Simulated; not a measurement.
Reactions of `[SiH3][SnH2][SiH3]`.

Program: an electronic-structure code. Geometries: PBE0-D4/def2-TZVP. ΔE: electronic, gas phase. CCSD(T)/CBS adds triple-zeta CCSD(T) − MP2 to the extrapolated MP2 energy (def2 sets, frozen cores). This one scheme is used for every species. DFT in def2-TZVPP. Elements past krypton have def2 core potentials. For Br, Ge, Sn outer-core shells are correlated without core-valence functions, which leaves a few kJ/mol of doubt a bond. Scalar relativity is left out up to krypton. Each species was taken in one conformer, which may not be the lowest. Close contacts that the SMILES don't draw, and that count in the energies: Cl···Al 2.50 Å in `[CH3][Al]([AlH2])[CH2]Cl`.

```json
{"reaction": "`[SiH3][SnH2][SiH3]` + `C=C(S)Cl` → `C=C(Cl)S[SiH3]` + `[SiH3][SnH3]`", "r2SCAN-D4 (eV)": "-0.24", "MP2/CBS(def2) (eV)": "-0.26", "PBE0-D4 (eV)": "-0.20"}
{"reaction": "`[SiH3][SnH2][SiH3]` + `NC(F)(F)N[SiH3]` → `[SiH3][NH][SnH2][SiH3]` + `NC(F)(F)[SiH3]`", "r2SCAN-D4 (eV)": "0.71", "MP2/CBS(def2) (eV)": "0.57", "PBE0-D4 (eV)": "0.78"}
{"reaction": "`[SiH3][SnH2][SiH3]` + fluoromethane → `F[CH2][SnH2][SiH3]` + SiH₄", "r2SCAN-D4 (eV)": "0.71", "MP2/CBS(def2) (eV)": "0.71", "PBE0-D4 (eV)": "0.77"}
{"reaction": "`[SiH3][SnH2][SiH3]` + `BF` → `F[BH][SnH2][SiH3]` + SiH₄", "r2SCAN-D4 (eV)": "0.44", "MP2/CBS(def2) (eV)": "0.50", "PBE0-D4 (eV)": "0.48"}
{"reaction": "`[SiH3][SnH2][SiH3]` + `CO[Si]Br` → `[CH3][SnH2][SiH3]` + `[SiH3]O[Si]Br`", "r2SCAN-D4 (eV)": "-1.36", "MP2/CBS(def2) (eV)": "-1.58", "PBE0-D4 (eV)": "-1.26"}
{"reaction": "`[SiH3][SnH2][SiH3]` + `[CH3][Al]([AlH2])[CH2]Cl` → `[CH3][Al]([AlH2])[SiH3]` + `[SiH3][SnH2][CH2]Cl`", "r2SCAN-D4 (eV)": "0.67", "MP2/CBS(def2) (eV)": "0.67", "PBE0-D4 (eV)": "0.61"}
{"reaction": "`[SiH3][SnH2][SiH3]` + `[CH3][GeH2][Cl]` → `[SiH3][CH2][GeH2][Cl]` + `[SiH3][SnH3]`", "r2SCAN-D4 (eV)": "0.35", "MP2/CBS(def2) (eV)": "0.34", "PBE0-D4 (eV)": "0.38"}
{"reaction": "`[SiH3][SnH2][SiH3]` + `CB(C)N` → `CB(C)N[SiH3]` + `[SiH3][SnH3]`", "r2SCAN-D4 (eV)": "-0.03", "MP2/CBS(def2) (eV)": "-0.05", "PBE0-D4 (eV)": "0.04"}
{"reaction": "`[SiH3][SnH2][SiH3]` + `C=NCS` → `C=NCS[SiH3]` + `[SiH3][SnH3]`", "r2SCAN-D4 (eV)": "-0.28", "MP2/CBS(def2) (eV)": "-0.29", "PBE0-D4 (eV)": "-0.24"}
{"reaction": "`[SiH3][SnH2][SiH3]` + `BB(C)BCl` → `[BH2][SnH2][SiH3]` + `CB([SiH3])BCl`", "r2SCAN-D4 (eV)": "0.61", "MP2/CBS(def2) (eV)": "0.55", "PBE0-D4 (eV)": "0.59"}
```

Q: Give the CCSD(T)/CBS values in the same order. (Estimate.)

A: the program gave: -0.22, 0.58, 0.70, 0.46, -1.49, 0.61, 0.34, -0.05, -0.25, 0.53 eV.

Largest T1 diagnostic: 0.014, for `F[BH][SnH2][SiH3]`.

Wall-clock times of runs on species here (4 to 15 atoms): PBE0-D4/def2-TZVPP single point (27 runs), 0.3 to 9.6 s each; r2SCAN-D4/def2-TZVPP single point (27 runs), 0.7 to 12 s each; PBE0-D4/def2-TZVP relaxation (27 runs), 1.9 s to 4.9 min each; CCSD(T)/def2-TZVPP single point (27 runs), 0.8 s to 10 min each; PBE0-D4/def2-TZVP vibrational analysis (18 runs), 2.1 s to 4.8 min each. They ran on 2 to 4 threads of various Arm Neoverse and Intel Xeon processors (where recorded). Some hosts were shared, so the times are rough. The program was a development build.
